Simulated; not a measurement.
The numbers below are computed, except where a source is named.
Species: Mo4+. Configuration: [Ar] 3d10 4s1 4p6 4d2 4f1 (not the ground configuration).

Code: a radial shooting solver on a logarithmic mesh with Libxc functionals. Model: Dirac Kohn-Sham, AM05, spin-unpolarised, spherical densities, finite nucleus; open shells fill j = l - 1/2 first; Fermi nuclear charge, rms radius 4.4091 fm.

Energy parts (Ry):
part                        energy
total                  -8076.78323
kinetic                 8373.06239
electron-nucleus      -19364.15181
Hartree                 3149.59315
exchange-correlation    -235.28696

Orbitals (lengths in bohr, moments of r in powers of bohr):
orbital	occ.	eigenvalue (Ry)	<1/r>
1s1/2	2	-1458.778	43.51
2s1/2	2	-209.8489	9.903
2p1/2	2	-193.4892	9.883
2p3/2	4	-185.6721	9.411
3s1/2	2	-39.28759	3.390
3p1/2	2	-33.06211	3.292
3p3/2	4	-31.77022	3.178
3d3/2	4	-20.74627	2.993
3d5/2	6	-20.50084	2.963
4s1/2	1	-8.71484	1.277
4p1/2	2	-6.86627	1.173
4p3/2	4	-6.65889	1.142
4d3/2	2	-3.82888	0.9091
4d5/2	0	-3.80191	0.9026
4f5/2	1	-1.52343	0.4576
4f7/2	0	-1.52292	0.4572

The highest occupied level is 4f5/2 at -20.727 eV. The configuration is held as typed, so some empty levels lie below it. Summed over all electrons, <r^2> = 27.82 bohr^2, which gives a Langevin (diamagnetic) susceptibility term of -22 x 10^-6 cm^3/mol. The density falls to 0.001 e/bohr^3 at r = 3.79 bohr. The electron density at the nucleus is 9.043e+04 e/bohr^3.

Time and hardware: the calculation behind this took 0.11 s of wall time on one thread (processor not recorded).
